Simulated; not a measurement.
The numbers below are computed, except where a source is named.
All-electron atom: the mendelevium ion Md2+ in [Rn] 5f13. Level of theory: scalar-relativistic Kohn-Sham, BLYP, spin-unpolarised, spherical densities, point nucleus (a radial shooting solver on a logarithmic mesh with Libxc functionals).

Local quantities along the radius. ELF = 1/(1 + alpha^2) is the electron localisation function; alpha = (tau - tau_W)/tau_unif compares the Pauli kinetic energy density with that of the uniform gas; 4 pi r^2 rho is in e/bohr; -r V(r) is the screened charge that the Kohn-Sham potential presents (atomic units). tau is taken from the large components.

| r (bohr) | ELF | alpha | 4 pi r^2 rho | -r V(r) |
|---|---|---|---|---|
| 0.0009361 | 1.000 | 0.01828 | 34.81 | 100.3 |
| 0.001279 | 0.999 | 0.02255 | 49.36 | 100.1 |
| 0.001747 | 0.999 | 0.02916 | 68.15 | 99.70 |
| 0.002406 | 0.998 | 0.04046 | 91.40 | 99.19 |
| 0.003287 | 0.996 | 0.06044 | 115.8 | 98.53 |
| 0.004491 | 0.990 | 0.1001 | 137.5 | 97.64 |
| 0.006184 | 0.965 | 0.1913 | 150.2 | 96.45 |
| 0.008448 | 0.858 | 0.4073 | 148.4 | 94.94 |
| 0.01154 | 0.561 | 0.8851 | 136.3 | 92.99 |
| 0.01589 | 0.338 | 1.401 | 131.0 | 90.43 |
| 0.02171 | 0.454 | 1.097 | 152.9 | 87.30 |
| 0.02967 | 0.704 | 0.6491 | 192.2 | 83.43 |
| 0.04085 | 0.716 | 0.6303 | 201.3 | 78.55 |
| 0.05581 | 0.428 | 1.155 | 169.5 | 72.83 |
| 0.07625 | 0.419 | 1.178 | 170.7 | 66.20 |
| 0.105 | 0.693 | 0.6654 | 200.4 | 58.54 |
| 0.1434 | 0.497 | 1.007 | 156.7 | 50.34 |
| 0.196 | 0.385 | 1.265 | 132.2 | 41.76 |
| 0.2699 | 0.709 | 0.6406 | 147.4 | 33.11 |
| 0.3687 | 0.461 | 1.081 | 85.11 | 25.35 |
| 0.5037 | 0.393 | 1.242 | 53.71 | 18.57 |
| 0.6937 | 0.632 | 0.7632 | 48.75 | 12.63 |
| 0.9476 | 0.465 | 1.073 | 29.21 | 8.144 |
| 1.295 | 0.496 | 1.008 | 16.20 | 5.254 |
| 1.783 | 0.478 | 1.046 | 6.922 | 3.618 |
| 2.436 | 0.190 | 2.064 | 1.732 | 2.856 |
| 3.327 | 0.015 | 8.106 | 0.2185 | 2.565 |
| 4.582 | 0.000 | 65.43 | 0.01141 | 2.298 |
| 6.26 | 0.000 | 803.2 | 0.0002607 | 2.157 |

On this mesh the ELF has minima near r = 0.016, 0.065, 0.17, 0.43, 1.1 bohr, which separate the shells, and maxima near 0.035 (0.75), 0.11 (0.69), 0.27 (0.71), 0.69 (0.63), 1.5 (0.52).

Run time: the run behind this took 0.22 s (wall time) on one thread (processor not recorded).
